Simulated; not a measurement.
Values are calculated unless marked as measured or tabulated.
Cn, 112 electrons, occupied as [Rn] 5f14 6d10 7s1.5 7p0.5 (fractional occupations, a model configuration). Level of theory: Dirac Kohn-Sham, LDA (Slater exchange, Perdew-Wang correlation), spin-unpolarised, spherical densities, finite nucleus; open shells fill j = l - 1/2 first; Fermi nuclear charge, rms radius 6.07 fm (estimated from 0.836 A^(1/3) + 0.57 fm) (a radial shooting solver on a logarithmic mesh with Libxc functionals).

Radial electron density D(r) = 4 pi r^2 rho(r):

r (bohr),D(r) (e/bohr)
0.001036,76.50
0.00145,104.1
0.002029,136.0
0.002817,167.5
0.003941,193.4
0.005515,204.1
0.007718,195.1
0.0108,175.8
0.01511,171.8
0.02115,199.5
0.02959,226.6
0.04141,207.1
0.05795,190.0
0.08109,226.8
0.1126,203.9
0.1575,160.4
0.2204,179.4
0.3084,107.9
0.4316,73.89
0.604,65.52
0.8452,35.57
1.183,19.34
1.655,9.882
2.316,4.061
3.215,1.206
4.499,0.2120
6.295,0.02214
8.809,0.001395

D(r) has 5 maxima, at r = 0.00560, 0.0308, 0.0893, 0.210, 0.483 bohr, and minima at 0.0134, 0.0539, 0.154, 0.415 bohr, inside which lie 2.25, 10.52, 30.34, 63.64 electrons.

The run behind this needed 0.21 s on one thread (processor not recorded).
